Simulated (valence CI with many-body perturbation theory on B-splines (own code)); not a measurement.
# Forbidden lines of Ts⁴³⁺

Calculated by relativistic CI+MBPT: six valence electrons over a frozen Dirac-Fock core [Xe] 4f14, radial functions for each j: 7 s, 7 p, 8 d, 6 f, 4 g, 1 h, with the one-electron correlation potential Σ1 (screened to all orders), the two-electron term Σ2, the three-electron term Σ3, Breit, model QED; selected single and double excitations, second order for the rest, scaled by the run's own slope (own B-spline code, finite nucleus).

No measured spectrum was set against this ion. As an estimate, large intervals hold to a few tenths of a per cent, small ones and those within an open d or f shell to about a per cent. Among the levels kept, up to 540 cm⁻¹ of a level comes from second order outside the variational space, and about a tenth of that is noise between levels of different J, which matters for small intervals. The list stops below the first excitations out of the core. Only levels of the ground parity were solved; by the run's estimate the other parity begins above the list, which can be wrong where configurations are misplaced. The start configuration was taken from a lighter ion of the sequence.

Lines 51 to 93 of 93 in falling wavelength, among levels below 1165700 cm⁻¹, chosen from the decays that carry over 1 % of a level's rate. Wavelengths and rates use the calculated energies. Electric multipoles are in the length gauge with retardation, E1 and E2 with the static RPA response of the core. M1 uses the relativistic operator with retardation. S is in atomic units (e²a₀⁴ for E2 and M2, e²a₀⁶ for E3), for M1 in squared Bohr magnetons. Weak lines are less certain than strong ones. Lines between different terms over intervals too small for the method are left out, as are lines whose strength nearly cancels. The highest levels of a list are the least certain.

Levels are named by their leading jj configuration (3d3/2^4 stands for four electrons in 3d with j = 3/2), which in mixed levels can hold well under half, so a name can repeat and another be missing. Letters in brackets count levels of one name in rising energy.

| λ vac (Å) | Upper | Lower | Type | A (s⁻¹) | S (a.u.) |
| --- | --- | --- | --- | --- | --- |
| 237.6 | (5d3/2^2 5d5/2^4) J=6 | (5d3/2^3 5d5/2^3) J=6 | M1 | 5.42e+05 | 3.50e+00 |
| 236.5 | (5d3/2^2 5d5/2^4) J=4 [a] | (5d3/2^3 5d5/2^3) J=4 [a] | M1 | 1.80e+06 | 7.93e+00 |
| 236.0 | (5d3/2^2 5d5/2^4) J=6 | (5d3/2^3 5d5/2^3) J=5 | M1 | 2.34e+05 | 1.48e+00 |
| 235.9 | (5d3/2^2 5d5/2^4) J=4 [c] | (5d3/2^3 5d5/2^3) J=3 [c] | M1 | 5.31e+05 | 2.33e+00 |
| 235.8 | (5d3/2^2 5d5/2^4) J=2 [b] | (5d3/2^3 5d5/2^3) J=2 [a] | M1 | 6.16e+05 | 1.50e+00 |
| 235.3 | (5d3/2^2 5d5/2^4) J=4 [c] | (5d3/2^3 5d5/2^3) J=4 [b] | M1 | 3.98e+05 | 1.73e+00 |
| 234.0 | (5d3/2^2 5d5/2^4) J=3 [a] | (5d3/2^3 5d5/2^3) J=4 [a] | M1 | 7.46e+05 | 2.48e+00 |
| 232.8 | (5d3/2^2 5d5/2^4) J=3 [a] | (5d3/2^3 5d5/2^3) J=3 [a] | M1 | 8.79e+05 | 2.88e+00 |
| 229.0 | (5d3/2^2 5d5/2^4) J=5 | (5d3/2^3 5d5/2^3) J=4 [a] | M1 | 7.77e+04 | 3.80e-01 |
| 228.6 | (5d3/2^3 5d5/2^3) J=0 | (5d3/2^4 5d5/2^2) J=2 | E2 | 2.05e+04 | 1.14e-02 |
| 227.5 | (5d3/2^3 5d5/2^3) J=3 [b] | (5d3/2^4 5d5/2^2) J=4 | M1 | 3.56e+05 | 1.09e+00 |
| 227.5 | (5d3/2^3 5d5/2^3) J=3 [b] | (5d3/2^4 5d5/2^2) J=4 | E2 | 7.03e+03 | 2.68e-02 |
| 227.4 | (5d3/2^2 5d5/2^4) J=4 [b] | (5d3/2^3 5d5/2^3) J=5 | M1 | 7.34e+05 | 2.88e+00 |
| 226.5 | (5d3/2^2 5d5/2^4) J=1 | (5d3/2^3 5d5/2^3) J=1 [a] | M1 | 6.68e+05 | 8.63e-01 |
| 221.3 | (5d3/2^2 5d5/2^4) J=2 [c] | (5d3/2^3 5d5/2^3) J=3 [b] | M1 | 6.83e+04 | 1.37e-01 |
| 220.8 | (5d3/2^2 5d5/2^4) J=3 [b] | (5d3/2^3 5d5/2^3) J=4 [a] | M1 | 1.07e+05 | 2.98e-01 |
| 220.3 | (5d3/2^3 5d5/2^3) J=1 [b] | (5d3/2^4 5d5/2^2) J=2 | M1 | 3.63e+04 | 4.32e-02 |
| 219.7 | (5d3/2^2 5d5/2^4) J=2 [b] | (5d3/2^3 5d5/2^3) J=1 [a] | M1 | 2.83e+04 | 5.56e-02 |
| 218.9 | (5d3/2^2 5d5/2^4) J=2 [c] | (5d3/2^3 5d5/2^3) J=2 [a] | M1 | 7.93e+04 | 1.54e-01 |
| 217.9 | (5d3/2^3 5d5/2^3) J=4 [b] | (5d3/2^4 5d5/2^2) J=2 | E2 | 9.89e+02 | 3.91e-03 |
| 217.3 | (5d3/2^3 5d5/2^3) J=3 [c] | (5d3/2^4 5d5/2^2) J=2 | M1 | 1.61e+05 | 4.28e-01 |
| 217.3 | (5d3/2^3 5d5/2^3) J=3 [c] | (5d3/2^4 5d5/2^2) J=2 | E2 | 3.17e+03 | 9.62e-03 |
| 217.3 | (5d3/2^3 5d5/2^3) J=2 [b] | (5d3/2^4 5d5/2^2) J=2 | M1 | 9.66e+04 | 1.84e-01 |
| 214.9 | (5d3/2^2 5d5/2^4) J=4 [c] | (5d3/2^3 5d5/2^3) J=3 [b] | M1 | 1.74e+04 | 5.78e-02 |
| 214.9 | (5d3/2^2 5d5/2^4) J=2 [d] | (5d3/2^3 5d5/2^3) J=2 [b] | M1 | 5.77e+04 | 1.06e-01 |
| 214.8 | (5d3/2^2 5d5/2^4) J=2 [d] | (5d3/2^3 5d5/2^3) J=3 [c] | M1 | 2.77e+05 | 5.09e-01 |
| 214.4 | (5d3/2^2 5d5/2^4) J=4 [b] | (5d3/2^3 5d5/2^3) J=3 [a] | M1 | 9.30e+04 | 3.06e-01 |
| 213.5 | (5d3/2^2 5d5/2^4) J=2 [b] | (5d3/2^3 5d5/2^3) J=3 [a] | M1 | 1.52e+05 | 2.75e-01 |
| 212.1 | (5d3/2^2 5d5/2^4) J=2 [d] | (5d3/2^3 5d5/2^3) J=1 [b] | M1 | 3.02e+05 | 5.34e-01 |
| 208.4 | (5d3/2^3 5d5/2^3) J=4 [b] | (5d3/2^4 5d5/2^2) J=4 | M1 | 2.04e+04 | 6.15e-02 |
| 208.4 | (5d3/2^3 5d5/2^3) J=4 [b] | (5d3/2^4 5d5/2^2) J=4 | E2 | 4.64e+03 | 1.47e-02 |
| 207.9 | (5d3/2^3 5d5/2^3) J=3 [c] | (5d3/2^4 5d5/2^2) J=4 | M1 | 1.38e+05 | 3.21e-01 |
| 207.8 | (5d3/2^3 5d5/2^3) J=2 [b] | (5d3/2^4 5d5/2^2) J=4 | E2 | 8.86e+03 | 1.53e-02 |
| 199.6 | (5d3/2^2 5d5/2^4) J=2 [c] | (5d3/2^3 5d5/2^3) J=3 [a] | M1 | 1.46e+05 | 2.15e-01 |
| 197.3 | (5d3/2^2 5d5/2^4) J=2 [d] | (5d3/2^3 5d5/2^3) J=3 [b] | M1 | 2.05e+05 | 2.92e-01 |
| 195.4 | (5d3/2^2 5d5/2^4) J=2 [d] | (5d3/2^3 5d5/2^3) J=2 [a] | M1 | 6.94e+04 | 9.60e-02 |
| 195.2 | (5d3/2^2 5d5/2^4) J=4 [c] | (5d3/2^3 5d5/2^3) J=4 [a] | M1 | 1.27e+05 | 3.15e-01 |
| 194.4 | (5d3/2^2 5d5/2^4) J=4 [c] | (5d3/2^3 5d5/2^3) J=3 [a] | M1 | 8.32e+04 | 2.04e-01 |
| 194.4 | (5d3/2^2 5d5/2^4) J=0 [b] | (5d3/2^3 5d5/2^3) J=2 [b] | E2 | 2.15e+04 | 5.33e-03 |
| 192.0 | (5d3/2^2 5d5/2^4) J=0 [b] | (5d3/2^3 5d5/2^3) J=1 [b] | M1 | 1.23e+06 | 3.22e-01 |
| 184.2 | (5d3/2^2 5d5/2^4) J=2 [d] | (5d3/2^3 5d5/2^3) J=1 [a] | M1 | 5.12e+04 | 5.93e-02 |
| 179.8 | (5d3/2^2 5d5/2^4) J=2 [d] | (5d3/2^3 5d5/2^3) J=3 [a] | M1 | 1.13e+04 | 1.22e-02 |
| 168.9 | (5d3/2^2 5d5/2^4) J=0 [b] | (5d3/2^3 5d5/2^3) J=1 [a] | M1 | 2.64e+04 | 4.72e-03 |

Timing: the run behind this took 41 min of wall time on one thread of Intel Xeon at 2.3 GHz. The host was shared, so the time is rough.
